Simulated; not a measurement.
At I, 85 electrons, occupied as [Xe] 4f14 5d10 6s1 6p6 (not the ground configuration).

Method: scalar-relativistic Kohn-Sham, PBE, spin-polarised, spherical densities, finite nucleus; open shells are filled with parallel spins first (spin-orbit coupling, left out, can overturn this in heavy ions); Fermi nuclear charge, rms radius 5.5391 fm; computed with a radial shooting solver on a logarithmic mesh with Libxc functionals.

Energy parts (eV):
total: -622037.93
kinetic: 710123.57
electron-nucleus: -1558071.00
Hartree: 237092.25
exchange-correlation: -11182.76

Orbitals (lengths in bohr, moments of r in powers of bohr; r(max) is where P^2 peaks; r(90%) holds 90 % of the orbital's charge):
| orbital | occ. | eigenvalue (eV) | r(90%) | r(max) |
|---|---|---|---|---|
| 1s up | 1 | -95858.88 | 0.0281 | 0.009303 |
| 1s down | 1 | -95858.84 | 0.0281 | 0.009303 |
| 2s up | 1 | -17381.42 | 0.100 | 0.05433 |
| 2s down | 1 | -17381.40 | 0.100 | 0.05433 |
| 2p up | 3 | -14789.65 | 0.0961 | 0.04555 |
| 2p down | 3 | -14789.63 | 0.0961 | 0.04555 |
| 3s up | 1 | -4242.342 | 0.243 | 0.1533 |
| 3s down | 1 | -4242.317 | 0.243 | 0.1533 |
| 3p up | 3 | -3506.614 | 0.252 | 0.1542 |
| 3p down | 3 | -3506.589 | 0.252 | 0.1542 |
| 3d up | 5 | -2788.814 | 0.237 | 0.1257 |
| 3d down | 5 | -2788.791 | 0.237 | 0.1257 |
| 4s up | 1 | -1000.464 | 0.520 | 0.3435 |
| 4s down | 1 | -1000.425 | 0.520 | 0.3435 |
| 4p up | 3 | -759.3977 | 0.562 | 0.3636 |
| 4p down | 3 | -759.3541 | 0.562 | 0.3636 |
| 4d up | 5 | -490.4603 | 0.603 | 0.3684 |
| 4d down | 5 | -490.4099 | 0.603 | 0.3684 |
| 4f up | 7 | -196.2556 | 0.657 | 0.3275 |
| 4f down | 7 | -196.2012 | 0.657 | 0.3275 |
| 5s up | 1 | -188.0738 | 1.12 | 0.7362 |
| 5s down | 1 | -187.9796 | 1.12 | 0.7363 |
| 5p up | 3 | -118.5646 | 1.28 | 0.8196 |
| 5p down | 3 | -118.4420 | 1.28 | 0.8197 |
| 5d up | 5 | -41.3193 | 1.66 | 0.9647 |
| 5d down | 5 | -41.0224 | 1.66 | 0.9635 |
| 6s up | 1 | -20.6570 | 2.79 | 1.706 |
| 6s down | 0 | -19.8999 | 2.82 | 1.705 |
| 6p up | 3 | -7.5522 | 3.81 | 2.138 |
| 6p down | 3 | -7.0231 | 3.90 | 2.163 |

The highest occupied level is 6p down at -7.023 eV. The configuration is held as typed, so some empty levels lie below it. The spin density at the nucleus is 486.1 e/bohr^3 (1s 1.4, 2s 0.5, 3s 0.2, 4s -0.1, 5s 0.1, 6s 484.0). Spin moment in Bohr magnetons: 1. The electron density at the nucleus is 3.806e+06 e/bohr^3 (large components only).

Run time: the run behind this took 0.27 s on one thread (processor not recorded).
